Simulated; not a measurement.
Hs, configuration [Rn] 5f14 6d5 7s2 7d1 (not the ground configuration). All-electron calculation, Dirac Kohn-Sham, PBE, spin-unpolarised, spherical densities, point nucleus; open shells fill j = l - 1/2 first. Program: a radial shooting solver on a logarithmic mesh with Libxc functionals.

Radial electron density D(r) = 4 pi r^2 rho(r):

```
   r/bohr * D(r) (the largest magnitude, 219, reaches the edge; | marks zero)
0.0004656 |      *
0.0005552 |       *
 0.000662 |         *
0.0007958 |           *
0.0009489 |              *
 0.001131 |                *
 0.001349 |                    *
 0.001622 |                       *
 0.001934 |                           *
 0.002306 |                               *
  0.00275 |                                   *
 0.003305 |                                       *
 0.003941 |                                           *
   0.0047 |                                             *
 0.005604 |                                               *
 0.006736 |                                              *
 0.008033 |                                             *
 0.009579 |                                           *
  0.01142 |                                        *
  0.01373 |                                       *
  0.01637 |                                        *
  0.01952 |                                           *
  0.02328 |                                                *
  0.02776 |                                                    *
  0.03337 |                                                      *
  0.03979 |                                                   *
  0.04744 |                                               *
  0.05657 |                                            *
    0.068 |                                              *
  0.08109 |                                                    *
  0.09669 |                                                      *
   0.1153 |                                                 *
   0.1386 |                                        *
   0.1653 |                                    *
   0.1971 |                                        *
    0.235 |                                         *
   0.2825 |                                  *
   0.3368 |                       *
   0.4016 |                *
   0.4789 |                *
   0.5757 |               *
   0.6865 |             *
   0.8186 |         *
   0.9761 |      *
    1.164 |    *
    1.399 |  *
    1.668 | *
    1.989 |*
    2.372 |*
    2.851 *
      3.4 *
    4.054 *
    4.835 *
    5.811 *
    6.929 *
    8.263 *
    9.853 *
    11.84 *
    14.12 *
    16.84 *
    20.08 *
    24.14 *
    28.78 *
```

D(r) has 6 maxima, at r = 0.00607, 0.0326, 0.0936, 0.224, 0.515, 9.32 bohr, and minima at 0.0142, 0.0575, 0.163, 0.449, 6.00 bohr, inside which lie 2.20, 10.62, 30.31, 63.82, 107.10 electrons.

The calculation behind this took 0.25 s (wall time) on one thread (processor not recorded).
